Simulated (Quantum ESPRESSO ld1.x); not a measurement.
The numbers below are computed, except where a source is named.
How relativity changes the ionisation of the americium ion Am3+ ([Rn] 5f6) to Am4+ ([Rn] 5f5). Spin-unpolarised spherical Kohn-Sham, LDA (Slater exchange, VWN5 correlation), point nucleus, ld1.x of Quantum ESPRESSO 7.5. A level marked "c x" has the speed of light scaled by that factor and shares open shells by 2j + 1; other Dirac levels either fill j = l - 1/2 first or share by 2j + 1.

| level | E(Am3+) (hartree) | E(Am4+) (hartree) | IE (eV) | HOMO | <r> HOMO (bohr) |
|---|---|---|---|---|---|
| non-rel. | -27688.0374 | -27686.4004 | 44.546 | 5f | 1.143 |
| scalar-rel. | -30373.993 | -30372.623 | 37.289 | 5f | 1.243 |
| Dirac, 2j+1 shares | -30504.31 | -30502.96 | 36.957 | 5f7/2 | 1.263 |
| Dirac, low j first | -30504.47 | -30503.10 | 37.380 | 5f5/2 | 1.237 |
| Dirac, c x 0.85 | -32261.03 | -32259.77 | 34.101 | 5f7/2 | 1.332 |
| Dirac, c x 1.5 | -28744.55 | -28743.04 | 41.166 | 5f7/2 | 1.189 |
| Dirac, c x 10 | -27709.45 | -27707.82 | 44.470 | 5f7/2 | 1.144 |

NIST Atomic Spectra Database: 36.8 eV (semi-empirical). The relativistic part of the total energy of Am3+ is -2816 hartree (Dirac, low j first), 10 % of the non-relativistic value. Spin polarisation and multiplet splitting of open shells are left out at every level.

Beside tabulated values, note that relativity, absent from the non-relativistic runs, is large for the heavy elements, and spin-unpolarised runs miss the spin-polarisation part of the exchange energy of open shells, and scalar-relativistic runs lack spin-orbit coupling.

Cost: 14 timed runs behind this needed 0.89 to 1.9 s of wall time each (median 1.5 s), on one thread (processor not recorded).
